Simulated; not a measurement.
Cf, 98 electrons, occupied as [Rn] 5f10 7s1 7p1 (not the ground configuration).

All-electron calculation, Dirac Kohn-Sham, exchange-only LDA, spin-unpolarised, spherical densities, finite nucleus; open shells are shared between the two j in proportion to 2j + 1; Fermi nuclear charge, rms radius 5.84 fm (estimated from 0.836 A^(1/3) + 0.57 fm). Program: a radial shooting solver on a logarithmic mesh with Libxc functionals.

Energy parts (hartree):
part                   energy
total             -33048.7901
kinetic            41941.8212
electron-nucleus  -86694.9056
Hartree            12216.6210
exchange            -512.3267

Orbitals (lengths in bohr, moments of r in powers of bohr; r(max) is where P^2 peaks; r(90%) holds 90 % of the orbital's charge):
orbital      occ.  eigenvalue (hartree)  r(90%)      <r>    r(max)       <r^4>
1s1/2           2             -4961.485  0.0232  0.01241  0.007220   1.395e-07
2s1/2           2             -949.6552  0.0814  0.05120   0.04401  0.00001828
2p1/2           2             -919.3228  0.0701  0.04102   0.03076  0.00001020
2p3/2           4             -726.0139  0.0848  0.05209   0.04051  0.00002158
3s1/2           2             -244.4561   0.198   0.1337    0.1247   0.0006489
3p1/2           2             -230.2626   0.190   0.1250    0.1148   0.0005416
3p3/2           4             -184.9942   0.217   0.1448    0.1340   0.0009334
3d3/2           4             -162.4141   0.194   0.1244    0.1025   0.0005804
3d5/2           6             -153.5747   0.201   0.1301    0.1075   0.0006753
4s1/2           2             -64.45738   0.414   0.2889    0.2765     0.01277
4p1/2           2             -57.87296   0.415   0.2859    0.2716     0.01274
4p3/2           4             -45.69033   0.468   0.3243    0.3083     0.02072
4d3/2           4             -35.20556   0.471   0.3184    0.2950     0.02091
4d5/2           6             -33.01838   0.486   0.3295    0.3052     0.02380
4f5/2           6             -19.19059   0.482   0.3133    0.2554     0.02278
4f7/2           8             -18.59108   0.490   0.3186    0.2598     0.02422
5s1/2           2             -14.69380   0.832   0.5898    0.5646      0.2120
5p1/2           2             -11.99783   0.865   0.6084    0.5766      0.2463
5p3/2           4              -8.88171   0.981   0.6896    0.6504      0.4069
5d3/2           4              -4.91961    1.10   0.7580    0.6914      0.6421
5d5/2           6              -4.45688    1.14   0.7862    0.7149      0.7455
5f5/2     4.28571              -0.20422    1.92    1.182    0.8649       7.896
5f7/2     5.71429              -0.14494    2.03    1.236    0.8836       10.65
6s1/2           2              -2.07974    1.86    1.306     1.189       5.295
6p1/2           2              -1.28662    2.12    1.461     1.291       8.776
6p3/2           4              -0.81073    2.55    1.744     1.510       18.45
6d3/2           0              -0.06072    5.59    3.359     2.255       470.4
6d5/2           0              -0.04370    6.38    3.780     2.452       801.7
7s1/2           1              -0.16425    5.68    3.831     3.205       448.8
7p1/2    0.333333              -0.05918    8.16    5.328     4.247        1905
7p3/2    0.666667              -0.03632    10.1    6.612     5.290        4512

The highest occupied level is 7p3/2 at -0.988 eV. The configuration is held as typed, so some empty levels lie below it. Summed over all electrons, <r^2> = 117.4 bohr^2, which gives a Langevin (diamagnetic) susceptibility term of -93 x 10^-6 cm^3/mol.

Time and hardware: the run behind this took 0.31 s of wall time on one thread (processor not recorded).
